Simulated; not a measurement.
Frontier orbitals of `OB(Cl)CF`.

```xyz
8

O    -0.895   -1.387   -0.532
B     0.215   -0.657   -0.300
Cl    1.754   -1.372   -0.723
C     0.135    0.789    0.331
F     1.357    1.403    0.500
H    -1.717   -0.952   -0.285
H    -0.361    0.740    1.311
H    -0.488    1.437   -0.302
```

Charge 0, multiplicity 1. The geometry is a stationary point of PBE0-D4/def2-TZVP. It is one conformer, not always the lowest. Basis def2-TZVPP.

| functional | HOMO (eV) | LUMO (eV) | gap (eV) |
| --- | --- | --- | --- |
| PBE | -7.33 | -1.23 | 6.10 |
| B97M-V | -7.81 | -0.78 | 7.03 |
| PBE0 | -8.86 | -0.22 | 8.64 |
| r2SCAN0 | -9.08 | -0.01 | 9.07 |
| HSE06 (plane-wave form) | -8.45 | -0.61 | 7.84 |
| LC-ωPBE | -11.68 | 2.15 | 13.83 |
| ωB97M-V | -11.17 | 1.55 | 12.72 |
| HF | -12.34 | 2.65 | 14.99 |

Against PBE, PBE0 changes HOMO and LUMO by −1.52 and +1.00 eV, ωB97M-V by −3.84 and +2.78 eV. A gap of 6.10 eV thus becomes 12.73 eV for the same molecule, so an orbital gap means little without its functional. A positive LUMO is unbound and depends on the basis.

LC-ωPBE has ω = 0.4 bohr⁻¹.

Wall times of runs on this molecule (8 atoms): LC-wPBE/def2-TZVPP single point, 2.6 s; B97M-V/def2-TZVPP single point, 10 s; wB97M-V/def2-TZVPP single point, 12 s; PBE0-D4/def2-TZVP vibrational analysis, 2 min. They ran on 2 threads of Arm Neoverse V2. The hosts were shared, so the times are rough. The program was a development build.
